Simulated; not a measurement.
Isomers of C3H5BrSi, relaxed with PBE0-D4/def2-TZVP; electronic energies, one conformer each and not always the lowest. Functionals use def2-TZVPP; CBS adds triple-zeta CCSD(T) − MP2 to the MP2 limit of def2-TZVPP and def2-QZVPP.

Outer-core shells of Br are correlated without core-valence functions. Scalar relativity is left out up to krypton. Spin–orbit coupling is left out.

Task: Order them by energy at frozen-core CCSD(T)/CBS, lowest first. (Estimate.)
A. `[SiH3]C#CCBr`
B. `C=C1[SiH2]C1Br`
C. `[SiH3]C1=CC1Br`
D. `[SiH3]C1=C(Br)C1`

Result: A (0.0 kJ/mol), B (55.5 kJ/mol), C (74.5 kJ/mol), D (92.7 kJ/mol).

Task: How do r2SCAN-D4, PBE0-D4, B3LYP, B3LYP-D4 place them (kJ/mol, against `[SiH3]C#CCBr`)? (Best estimate.)

Result: Computed: 
| isomer | r2SCAN-D4 | PBE0-D4 | B3LYP | B3LYP-D4 |
| --- | --- | --- | --- | --- |
| `[SiH3]C1=C(Br)C1` | 77.4 | 68.6 | 94.2 | 90.2 |
| `C=C1[SiH2]C1Br` | 40.1 | 32.8 | 61.5 | 53.7 |
| `[SiH3]C1=CC1Br` | 60.2 | 52.5 | 77.9 | 72.8 |

B3LYP here is the variant with VWN-RPA as its local correlation; programs differ in this.

Wall-clock times of runs on species here (10 atoms): PBE0-D4/def2-TZVPP single point (4 runs), 3.6 to 4.1 s each; CCSD(T)/def2-TZVPP single point (4 runs), 3.7 to 4.2 min each. They ran on 4 threads of Arm Neoverse V1 or Arm Neoverse V2. The hosts were shared, and the program was a development build.
